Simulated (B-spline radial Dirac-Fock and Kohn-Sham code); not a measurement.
**Successive ionisation energies of berkelium: Dirac-Fock against NIST**

Level of theory: Dirac-Fock ΔSCF + Breit + QED; an atomic code on a B-spline grid. Each value is the difference of the configuration-average energies of two neighbouring ions in their tabulated ground configurations. No correlation. NIST's values refer to the lowest levels; many for high charge states are themselves semi-empirical or theoretical. Where a p, d or f shell is open in either ion the computed value averages over both j values and all terms, while the table refers to the lowest levels; that difference holds spin-orbit splitting (largest in heavy or highly charged ions), term energies where several electrons share open shells, and correlation, and it can reach 10 % or more.

| ion | configuration | computed (eV) | NIST (eV) | kind | NIST − computed (eV) |
| --- | --- | --- | --- | --- | --- |
| Bk⁴⁷⁺ | [Kr] 4d10 4f4 | 2426.4 | 2410 ± 120 | theoretical | -16.41 |
| Bk⁴⁸⁺ | [Kr] 4d10 4f3 | 2507.6 | 2490 ± 120 | theoretical | -17.64 |
| Bk⁴⁹⁺ | [Kr] 4d10 4f2 | 2589.9 | 2580 ± 120 | theoretical | -9.88 |
| Bk⁵⁰⁺ | [Kr] 4d10 4f1 | 2673.1 | 2670 ± 140 | theoretical | -3.14 |
| Bk⁵¹⁺ | [Kr] 4d10 | 3109.6 | 3080 ± 4 | theoretical | -29.61 |
| Bk⁵²⁺ | [Kr] 4d9 | 3187.0 | 3154 ± 4 | theoretical | -33.04 |
| Bk⁵³⁺ | [Kr] 4d8 | 3265.1 | 3232 ± 5 | theoretical | -33.10 |
| Bk⁵⁴⁺ | [Kr] 4d7 | 3343.8 | 3315 ± 5 | theoretical | -28.78 |
| Bk⁵⁵⁺ | [Kr] 4d6 | 3423.1 | 3393 ± 5 | theoretical | -30.09 |
| Bk⁵⁶⁺ | [Kr] 4d5 | 3503.0 | 3469 ± 5 | theoretical | -34.03 |
| Bk⁵⁷⁺ | [Kr] 4d4 | 3583.6 | 3630 ± 6 | theoretical | +46.41 |
| Bk⁵⁸⁺ | [Kr] 4d3 | 3664.8 | 3709 ± 6 | theoretical | +44.22 |
| Bk⁵⁹⁺ | [Kr] 4d2 | 3746.6 | 3797 ± 7 | theoretical | +50.40 |
| Bk⁶⁰⁺ | [Kr] 4d1 | 3829.0 | 3877 ± 10 | theoretical | +47.96 |
| Bk⁶¹⁺ | [Ar] 3d10 4s2 4p6 | 4338.5 | 4202 ± 12 | theoretical | -136.49 |

Q: Where in this range is the largest relative jump, and why?

A: From Bk⁵⁰⁺ (2673.1 eV) to Bk⁵¹⁺ (3109.6 eV), a factor of 1.16. The configuration goes from [Kr] 4d10 4f1 to [Kr] 4d10, so the next electron comes out of a deeper subshell.
